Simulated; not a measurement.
Other settings, tried on Au(CO)I (AuCIO).

```yaml
crystal:
  periodic: [false, false, false]
  atoms:
    - {symbol: Au, position_ang: [-0.005478, 0.001874, -0.608088]}
    - {symbol: C, position_ang: [0.010814, -0.003502, 1.318500]}
    - {symbol: O, position_ang: [0.020786, -0.006860, 2.449584]}
    - {symbol: I, position_ang: [-0.026122, 0.008488, -3.159996]}
basis:
  gaussian: {orbitals: def2-mTZVP}
hamiltonian: {xc: {name: RPBE}, dispersion: d4}
scf: {lower_state_search: off}
output: {forces: true}
```

```sh
$ dft run in.yaml --threads 2 --pin off --events-out ev --progress --plain --max-ram 4352MiB
```

Shortened log:

```
Functional definition: RPBE
975 factors; their error is unknown
mean field evaluation 1: about -14880.4376 eV, gradient 4.0e1 eV
mean field evaluation 2: about -14863.8155 eV, gradient 1.0e2 eV
mean field evaluation 4: about -14883.1623 eV, gradient 7.0e0 eV
mean field evaluation 8: about -14883.3232 eV, gradient 9.6e-2 eV
mean field evaluation 16: about -14883.3133 eV, gradient 1.1e-5 eV
mean field -14883.31331776 eV, -546.9516761557 hartree, gradient 1.7e-6 eV, S^2 0.000000; 0 other end points of the search recorded, 0 dependent functions left out
reference -14883.31335277 eV, -546.9516774421 hartree; 29, 29 occupied and 86, 86 virtual orbitals, 975 factors
Total energy: -14883.65381677 eV, -546.9641892634 hartree
Atom 0 at    -0.005478     0.001874    -0.608088 Å, force     0.001273    -0.000506     0.118986 eV/Å
Atom 1 at     0.010814    -0.003502     1.318500 Å, force    -0.020120     0.006817    -2.284537 eV/Å
Atom 2 at     0.020786    -0.006860     2.449584 Å, force     0.020888    -0.007016     2.392764 eV/Å
Atom 3 at    -0.026122     0.008488    -3.159996 Å, force    -0.002041     0.000705    -0.227214 eV/Å
Dipole moment:     0.005246    -0.001698     0.639751 e Å
Checks for a lower state left out: stability, starts, cluster_reference, orbital_swaps, neighbouring_geometries, increment
```

Run time 1.2 s (2 threads of Intel Xeon Platinum 8375C on a shared host).

In the def2 sets Au, I take a core potential; there is no spin–orbit coupling.
